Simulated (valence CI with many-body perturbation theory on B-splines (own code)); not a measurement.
## Which ion has this spectrum?

A relativistic CI+MBPT calculation for an atom or ion with 51 electrons gives these levels (cm⁻¹):

```csv
J,Parity,E,g
5/2,odd,0.0,0.65
7/2,odd,55309,0.93
5/2,odd,67061,0.94
3/2,odd,72413,0.87
1/2,odd,81015,-0.28
9/2,odd,86380,1.03
15/2,odd,95331,1.01
11/2,odd,100560,1.05
7/2,odd,104375,1.19
13/2,odd,106732,1.04
9/2,odd,123513,1.19
5/2,odd,136854,1.28
11/2,odd,142104,1.20
9/2,odd,148180,0.97
```

The energies are calculated, and their last digits are not significant.

Which is it?
A. Ra37+
B. At34+
C. Ac38+
D. Th39+

A. Ra37+, ground level (4f5/2^5) J=5/2.

Time and hardware: the calculation behind this took 18 min of wall time on one thread of Intel Xeon Platinum 8259CL (Skylake/Cascade Lake). The host was shared with other jobs.
